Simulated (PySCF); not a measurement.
Ground-state electric properties of a mixed set of molecules.

All values: CAM-B3LYP/def2-SVPD (PySCF) at GFN2-xTB geometries, gas phase, one conformer each. Core orbitals are frozen in the response; Δα² is half the sum of the squared differences of the principal polarisabilities.

Task: Rank by dipole moment, highest first.
A. `C(F)(F)(c1c(snn1)[SiH3])F`
B. `[CH3:1][O:2][C@@H:3]([F:4])[C@H:5]([F:6])[O:7][CH3:8]` with C1–O2–C3–F4 72°, O2–C3–C5–F6 -176°, C3–C5–O7–C8 -171°
C. `[CH3:1][N:2]([CH3:3])[C:4](=[S:5])[CH:6]([Cl:7])[Cl:8]` with C1–N2–C4–S5 -177°, N2–C4–C6–Cl7 65°
D. `[CH3:1][CH:2]([O:3][CH2:4][F:5])[O:6][CH2:7][F:8]` with C1–C2–O3–C4 -178°, C2–O3–C4–F5 -64°, C1–C2–O6–C7 -110°, C2–O6–C7–F8 70°
E. `[O:1]=[S:2](=[O:3])([OH:4])[C:5]([F:6])([F:7])[F:8]` with O1–S2–O4–H 11° (trifluoromethanesulfonic acid)
F. `[OH:1][Si@:2]1([SiH3:3])[O:4][SiH2:5][SiH2:6][SiH2:7]1` with H–O1–Si2–Si3 64°

Result: A (4.23 D), C (3.73 D), E (2.76 D), B (2.21 D), D (1.04 D), F (0.64 D).

Task: Rank by HOMO–LUMO gap, lowest first.
A. `CN(C)C(=S)C(Cl)Cl`
B. `O=S(=O)(O)C(F)(F)F`
C. `COC(F)(CF)OC`
D. `C[SiH2]C[SiH2]S[SiH3]`
E. `O[Si@]1([SiH3])O[SiH2][SiH2][SiH2]1`
F. `F[C@@H]([C@H](F)OC)OC`

Result: A (7.01 eV), E (8.48 eV), D (9.20 eV), C (11.12 eV), F (11.34 eV), B (11.77 eV).

All values together:

| SMILES | formula | μ (D) | HOMO (eV) | LUMO (eV) | α (Å³) | Δα (Å³) | electrons | α per electron (Å³) |
| --- | --- | --- | --- | --- | --- | --- | --- | --- |
| O=S(=O)(O)C(F)(F)F | CHF3O3S | 2.76 | -11.61 | 0.16 | 6.86 | 0.50 | 74 | 0.093 |
| C[SiH2]C[SiH2]S[SiH3] | C2H12SSi3 | 1.62 | -8.46 | 0.74 | 18.28 | 3.50 | 82 | 0.223 |
| COC(F)(CF)OC | C4H8F2O2 | 1.61 | -9.90 | 1.23 | 8.93 | 1.84 | 66 | 0.135 |
| O[Si@]1([SiH3])O[SiH2][SiH2][SiH2]1 | H10O2Si5 | 0.64 | -8.55 | -0.06 | 21.61 | 6.67 | 96 | 0.225 |
| CO[C@@H](F)[C@H](F)OC | C4H8F2O2 | 2.21 | -9.98 | 1.36 | 9.15 | 2.14 | 66 | 0.139 |
| CN(C)C(=S)C(Cl)Cl | C4H7Cl2NS | 3.73 | -7.76 | -0.75 | 16.22 | 4.13 | 88 | 0.184 |
| CC(OCF)OCF | C4H8F2O2 | 1.04 | -10.21 | 1.28 | 9.04 | 1.68 | 66 | 0.137 |
| FC(F)(F)c1nnsc1[SiH3] | C3H3F3N2SSi | 4.23 | -9.44 | -1.33 | 13.58 | 5.52 | 92 | 0.148 |
| C=C1C=CC(C(F)(F)F)=C1 | C7H5F3 | 3.86 | -8.38 | -1.49 | 12.58 | 8.95 | 74 | 0.170 |

Conformers: `[O:1]=[S:2](=[O:3])([OH:4])[C:5]([F:6])([F:7])[F:8]` with O1–S2–O4–H 11°; `[CH3:1][SiH2:2][CH2:3][SiH2:4][S:5][SiH3:6]` with C1–Si2–C3–Si4 -55°, Si2–C3–Si4–S5 -53°, C3–Si4–S5–Si6 -55°; `[CH3:1][O:2][C:3]([F:4])([CH2:5][F:6])[O:7][CH3:8]` with C1–O2–C3–F4 -62°, O2–C3–C5–F6 -67°, O2–C3–O7–C8 51°; `[OH:1][Si@:2]1([SiH3:3])[O:4][SiH2:5][SiH2:6][SiH2:7]1` with H–O1–Si2–Si3 64°; `[CH3:1][O:2][C@@H:3]([F:4])[C@H:5]([F:6])[O:7][CH3:8]` with C1–O2–C3–F4 72°, O2–C3–C5–F6 -176°, C3–C5–O7–C8 -171°; `[CH3:1][N:2]([CH3:3])[C:4](=[S:5])[CH:6]([Cl:7])[Cl:8]` with C1–N2–C4–S5 -177°, N2–C4–C6–Cl7 65°; `[CH3:1][CH:2]([O:3][CH2:4][F:5])[O:6][CH2:7][F:8]` with C1–C2–O3–C4 -178°, C2–O3–C4–F5 -64°, C1–C2–O6–C7 -110°, C2–O6–C7–F8 70°.

Task: How closely does the mean polarisability follow the number of electrons in this set?

Result: The correlation coefficient is 0.83; α per electron runs from 0.093 to 0.225 Å³.

Cost: 9 timed runs behind this (TDDFT CAM-B3LYP/def2-SVPD; inputs of 9 to 18 atoms) took 33 s to 2.4 min of wall time each (median 76 s), on one thread of various Arm Neoverse and Intel Xeon processors (where recorded). Some hosts were shared with other jobs, which can slow a run.
